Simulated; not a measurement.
Reaction (formal exchange of groups at a Ga–C bond): `C[C](=O)[GaH][SiH3]` + `CCC[O][AlH2]` → `[AlH2][O][GaH][SiH3]` + `CCCC(C)=O`

Calculated with an electronic-structure code (gas phase, PBE0-D4/def2-TZVP geometries, no zero-point term in ΔE). CCSD(T)/CBS adds triple-zeta CCSD(T) − MP2 to the extrapolated MP2 energy (def2 sets, frozen cores). DFT in def2-TZVPP. B3LYP here is the variant with VWN-RPA as its local correlation; programs differ in this. For Ga outer-core shells are correlated without core-valence functions, which leaves a few kJ/mol of doubt a bond. Scalar relativity is left out up to krypton. One conformer a species, not always the lowest.

`C[C](=O)[GaH][SiH3]`:

Z-matrix (Å, degrees):
```
C
C 1 1.490
H 1 1.094 2 109.1
H 1 1.092 2 111.3 3 122.0
H 1 1.094 2 109.0 3 -116.1
O 2 1.220 1 122.6 3 -122.1
Ga 2 1.994 1 138.2 3 58.1
Si 7 2.406 2 117.5 1 98.5
H 7 1.569 2 115.7 1 -95.1
H 8 1.489 7 112.6 2 125.5
H 8 1.492 7 108.9 2 -115.3
H 8 1.488 7 111.5 2 3.3
```

`CCC[O][AlH2]`:

```xyz
14

C     2.129    0.298   -0.485
C     0.732    0.689   -0.036
C    -0.311   -0.322   -0.467
O    -1.600    0.084   -0.099
Al   -2.746   -0.515    0.984
H     2.870    1.034   -0.165
H     2.188    0.223   -1.574
H     2.425   -0.670   -0.071
H     0.457    1.666   -0.444
H     0.699    0.786    1.055
H    -0.277   -0.434   -1.559
H    -0.066   -1.306   -0.038
H    -2.409   -1.833    1.797
H    -4.091    0.300    1.102
```

`[AlH2][O][GaH][SiH3]`:

```xyz
10

Al    1.245    0.063    2.453
O     0.754    0.513    0.916
Ga    0.242    0.953   -0.724
Si   -1.248   -0.627   -1.766
H     0.362    0.503    3.693
H     2.570   -0.791    2.610
H     0.823    2.313   -1.248
H    -2.603   -0.509   -1.157
H    -1.379   -0.398   -3.230
H    -0.766   -2.018   -1.546
```

`CCCC(C)=O`:

Z-matrix (Å, degrees):
```
C
C 1 1.519
H 1 1.094 2 111.7
H 1 1.093 2 110.9 3 119.4
H 1 1.092 2 111.3 3 -120.4
C 2 1.528 1 112.8 3 -60.7
H 2 1.094 1 109.7 3 178.5
H 2 1.095 1 110.1 3 62.4
C 6 1.511 2 113.9 1 61.7
H 6 1.097 2 109.3 1 -178.1
H 6 1.092 2 110.8 1 -59.4
C 9 1.507 6 117.1 2 56.1
O 9 1.207 6 121.6 2 -123.9
H 12 1.088 9 109.7 6 167.7
H 12 1.094 9 109.6 6 -72.9
H 12 1.093 9 111.3 6 45.2
```

| level | ΔE (kJ/mol) |
| --- | --- |
| r2SCAN-D4 | -164.5 |
| PBE0-D4 | -163.6 |
| B3LYP-D4 | -163.4 |
| HF/def2-TZVPP | -183.9 |

Q: What does CCSD(T)/CBS give? (Best estimate.)

A: the program gave: -171.2 kJ/mol. The listed levels differ from it by 6.7, 7.6, 7.8, -12.7 kJ/mol.

Largest T1 diagnostic among the species: 0.017.

The D4 term adds −3.6 kJ/mol with B3LYP and −2.1 kJ/mol with PBE0; it sums over pairs of atoms, weighted by their polarisabilities, and B3LYP, whose exchange is more repulsive, gets the larger term. From PBE to PBE0 (25 % exact exchange), in def2-TZVPP and without D4, ΔE moves by −12.9 kJ/mol.

CCSD(T)/CBS has its own doubt, a few kJ/mol and more with outer-core shells, so smaller differences from it don't rank the levels.

Wall times of runs on species here (10 to 16 atoms): PBE0-D4/def2-TZVPP single point (4 runs), 2.2 to 4.4 s each on 2 to 4 threads, plus one NVIDIA H100 GPU for one of the runs; r2SCAN-D4/def2-TZVPP single point (4 runs), 3 to 6 s each on 2 to 4 threads, plus one NVIDIA H100 GPU for one of the runs; B3LYP-D4/def2-TZVPP single point (4 runs), 3.5 to 6.5 s each on 2 to 4 threads, plus one NVIDIA H100 GPU for one of the runs; PBE0-D4/def2-TZVP relaxation (4 runs), 19 s to 2.1 min each on 2 to 4 threads, plus one NVIDIA H100 GPU for one of the runs; CCSD(T)/def2-TZVPP single point (4 runs), 10 s to 6.4 min each on 2 to 4 threads, plus one NVIDIA H100 GPU for one of the runs; PBE0-D4/def2-TZVP vibrational analysis (3 runs), 95 s to 4.1 min each on 4 threads. They ran on various AMD EPYC, Arm Neoverse and Intel Xeon processors. The hosts and some GPUs were shared with other jobs. The program was a development build.
